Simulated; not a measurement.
Species: Ac+. Configuration: [Rn] 7s2 (the NIST ground configuration).

Calculated with a radial shooting solver on a logarithmic mesh with Libxc functionals: non-relativistic Kohn-Sham, exchange-only B88, spin-polarised, spherical densities, point nucleus; relativity is left out, which matters for an element this heavy.

Energy parts (hartree):
| part | energy |
|---|---|
| total | -23722.0214 |
| kinetic | 23722.0214 |
| electron-nucleus | -56272.0434 |
| Hartree | 9236.2515 |
| exchange | -408.2509 |

Orbitals (lengths in bohr, moments of r in powers of bohr; r(max) is where P^2 peaks):
| orbital | occ. | eigenvalue (hartree) | <r> | <1/r> | r(max) |
|---|---|---|---|---|---|
| 1s | 2 | -3445.749 | 0.01699 | 88.44 | 0.01128 |
| 2s | 2 | -593.1879 | 0.07122 | 20.94 | 0.06111 |
| 2p | 6 | -573.1929 | 0.06008 | 20.98 | 0.04731 |
| 3s | 2 | -147.6210 | 0.1779 | 8.215 | 0.1656 |
| 3p | 6 | -137.9176 | 0.1688 | 8.178 | 0.1552 |
| 3d | 10 | -119.7858 | 0.1465 | 8.125 | 0.1212 |
| 4s | 2 | -36.42872 | 0.3823 | 3.689 | 0.3629 |
| 4p | 6 | -32.01467 | 0.3825 | 3.611 | 0.3600 |
| 4d | 10 | -23.80470 | 0.3806 | 3.453 | 0.3482 |
| 4f | 14 | -12.49498 | 0.3720 | 3.198 | 0.2984 |
| 5s | 2 | -7.94909 | 0.8025 | 1.680 | 0.7575 |
| 5p | 6 | -6.29740 | 0.8413 | 1.588 | 0.7843 |
| 5d | 10 | -3.45127 | 0.9517 | 1.380 | 0.8546 |
| 6s | 2 | -1.42160 | 1.790 | 0.7194 | 1.641 |
| 6p | 6 | -0.96607 | 2.012 | 0.6362 | 1.805 |
| 7s | 2 | -0.28618 | 4.376 | 0.2847 | 3.954 |

The highest occupied level is 7s at -7.787 eV. The electron density at the nucleus is 5.083e+05 e/bohr^3. The density falls to 0.001 e/bohr^3 at r = 5.42 bohr. Summed over all electrons, <r^2> = 99.35 bohr^2, which gives a Langevin (diamagnetic) susceptibility term of -78.7 x 10^-6 cm^3/mol.

The run behind this needed 0.45 s on one thread (processor not recorded).
